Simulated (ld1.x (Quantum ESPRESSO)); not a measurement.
## Pseudopotential generation for aluminium: PAW, PBE, scalar-relativistic.

ld1.x (Quantum ESPRESSO) 7.5 input, shortened:

```
&input
   title='Al', zed=13., rel=1, dft='PBE', iswitch=3,
   config='[Ne] 3s2 3p1 3d-2'
 /
 &inputp
   pseudotype=3, lpaw=.true., tm=.true., lloc=-1, rcloc=1.52,
   nlcc=.false.,
   which_augfun='PSQ', rmatch_augfun_nc=.true.
 /
6
3S  1  0   2.00   0.00  1.40  1.88  0.0
3S  1  0   0.00   0.70  1.40  1.88  0.0
3P  2  1   1.00   0.00  1.72  1.98  0.0
3P  2  1   0.00   1.65  1.72  1.98  0.0
3D  3  2  -2.00   0.35  1.62  1.78  0.0
3D  3  2  -2.00   2.55  1.62  1.78  0.0
 &test
   configts(1)='3s2 3p1'
 /
```

All-electron outer shells of the reference configuration (PBE, scalar-relativistic, ld1.x):

| shell | level (eV) | outermost node (bohr) | outermost maximum (bohr) |
| --- | --- | --- | --- |
| 2s | -108.17 | 0.16 | 0.50 |
| 2p | -69.64 | – | 0.43 |
| 3s | -7.75 | 0.80 | 2.09 |
| 3p | -2.71 | 0.82 | 2.64 |

(1) Estimate the cutoffs (Ry, on a coarse ladder) from which the occupation-weighted sum of valence levels, in a spherical-Bessel basis at the reference potential, stays within 10 and 1 mRy of its value at 400 Ry.

(2) Does the potential have ghost states?

(3) Is the overlap operator S = 1 + Σ q|β⟩⟨β| positive definite (Bessel basis up to 400 Ry)?

(4) Which valence shell sets the plane-wave cutoff?

(5) Tests: 3s2 3p0; 3s1 3p0; 3s2 3p0.5; 3s1 3p2; 3s1 3p1; 3s0 3p3; 3s2 3p1.3. Which has the largest error in its energy relative to the reference configuration, and how large is it?

Answers

(1) 8 Ry and 12 Ry.

(2) No extra level below or beside the all-electron valence levels (s, p, d, f tested).

(3) Yes: its lowest eigenvalue is 0.42 (s channel).

(4) 3s: its level needs 10 Ry to come within 1 mRy, against 6 Ry for 3p.

(5) 3s1 3p1, with +14 meV (all-electron minus pseudo) on +11.57 eV.

Run time: the run behind this needed 5.2 s (wall time) on one thread (processor not recorded).
